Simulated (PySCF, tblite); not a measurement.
Isomers of C6H11PS, one GFN2-xTB conformer each. Single-point energies are computed at PBE0/pcSseg-1 (PySCF, gas phase, no added dispersion term), electronic only.

```json
{"SMILES": "CC1=CC[P@](C)(=S)C1", "GFN2-xTB relative energy (kJ/mol)": "0.0"}
{"SMILES": "CC1=C[P@@](C)(=S)CC1", "GFN2-xTB relative energy (kJ/mol)": "3.0"}
```

Conformers: `[CH3:1][C:2]1=[CH:3][CH2:4][P@:5]([CH3:6])(=[S:7])[CH2:8]1` with C2–C3–C4–P5 -17°, C3–C4–P5–C6 -83°, C4–P5–C8–C2 -22°, C1–C2–C8–P5 -164°; `[CH3:1][C:2]1=[CH:3][P@@:4]([CH3:5])(=[S:6])[CH2:7][CH2:8]1` with C2–C3–P4–C5 99°, C3–P4–C7–C8 17°, P4–C7–C8–C2 -22°, C1–C2–C8–C7 -164°.

What does PBE0/pcSseg-1 give for the same structures?

| SMILES | PBE0/pcSseg-1 E (Eh) | PBE0/pcSseg-1 (kJ/mol) | GFN2-xTB (kJ/mol) | point group |
| --- | --- | --- | --- | --- |
| CC1=CC[P@](C)(=S)C1 | -974.21637 | 0.0 | 0.0 | C1 |
| CC1=C[P@@](C)(=S)CC1 | -974.21555 | 2.1 | 3.0 | C1 |

Both levels put the same isomer lowest. Neighbours about 10 kJ/mol apart or less (CC1=CC[P@](C)(=S)C1 and CC1=C[P@@](C)(=S)CC1) can change places with a better method, another conformer or zero-point energy.

Which frontier levels, dipoles and rotational constants go with these structures?

```tsv
SMILES	HOMO (eV, PBE0/pcSseg-1)	LUMO (eV)	dipole (D)	A, B, C (MHz)
CC1=CC[P@](C)(=S)C1	-6.34	0.00	5.08	2782, 907.0, 889.8
CC1=C[P@@](C)(=S)CC1	-6.19	-0.48	5.71	2565, 930.2, 884.6
```

What happens when harmonic zero-point energies from GFN2-xTB frequencies are added?

| SMILES | ZPE (kJ/mol) | electronic (kJ/mol) | with ZPE (kJ/mol) |
| --- | --- | --- | --- |
| CC1=CC[P@](C)(=S)C1 | 400.4 | 0.0 | 0.0 |
| CC1=C[P@@](C)(=S)CC1 | 402.3 | 2.1 | 4.1 |

The zero-point energies span 1.9 kJ/mol. The order is unchanged.

Wall times with 19 atoms in the input, where recorded: PBE0/pcSseg-1 NMR shielding in PySCF (2 runs), 37 to 84 s each. They ran on one thread of Arm Neoverse N1 (where recorded). Some hosts were shared, so the times are rough.
